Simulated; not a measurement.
The numbers below are computed, except where a source is named.
All-electron atom: the rutherfordium ion Rf2+ in [Rn] 5f14 7s2.

Level of theory: scalar-relativistic Kohn-Sham, PBEsol, spin-polarised, spherical densities, finite nucleus; Fermi nuclear charge, rms radius 5.95 fm (estimated from 0.836 A^(1/3) + 0.57 fm) (a radial shooting solver on a logarithmic mesh with Libxc functionals).

Energy parts (hartree):
| part | energy |
|---|---|
| total | -38451.4568 |
| kinetic | 48084.3207 |
| electron-nucleus | -99912.8785 |
| Hartree | 13960.5078 |
| exchange-correlation | -583.4068 |

Orbitals (lengths in bohr, moments of r in powers of bohr; r(90%) holds 90 % of the orbital's charge):
orbital  occ.  eigenvalue (hartree)  r(90%)      <r^2>       <r^4>
1s          2             -5792.257  0.0212  0.0001812   9.873e-08
2s          2             -1138.815  0.0742   0.002661  0.00001263
2p          6             -897.7057  0.0752   0.002577  0.00001338
3s          2             -298.9320   0.180    0.01714   0.0004451
3p          6             -233.7741   0.194    0.01950   0.0005951
3d         10             -187.7157   0.184    0.01646   0.0004698
4s          2             -81.94744   0.374    0.07721    0.008493
4p          6             -60.78156   0.414    0.09391     0.01276
4d         10             -43.23057   0.437     0.1013     0.01557
4f         14             -25.94215   0.436    0.09407     0.01513
5s          2             -19.93562   0.739     0.3083      0.1324
5p          6             -13.05325   0.851     0.4037      0.2311
5d         10              -6.91916   0.997     0.5376      0.4318
5f         14              -1.33587    1.47      1.052       2.169
6s          2              -3.53303    1.62      1.447       2.997
6p          6              -1.91133    2.08      2.333       8.115
7s          2              -0.74839    4.02      8.854       112.8

The highest occupied level is 7s at -20.365 eV. The electron density at the nucleus is 1.948e+07 e/bohr^3 (large components only). For comparison, the ionisation energy in NIST's Atomic Spectra Database is 23.84 eV (theoretical). In exact Kohn-Sham theory the highest level is minus the ionisation energy, but local and semilocal functionals leave it too shallow, through self-interaction and a potential that decays too fast; potentials with the right tail come closer. The density falls to 0.001 e/bohr^3 at r = 4.24 bohr. Summed over all electrons, <r^2> = 61.12 bohr^2, which gives a Langevin (diamagnetic) susceptibility term of -48.4 x 10^-6 cm^3/mol.

Beside tabulated values, note that scalar-relativistic runs lack spin-orbit coupling.

The run behind this took 0.39 s of wall time on one thread (processor not recorded).
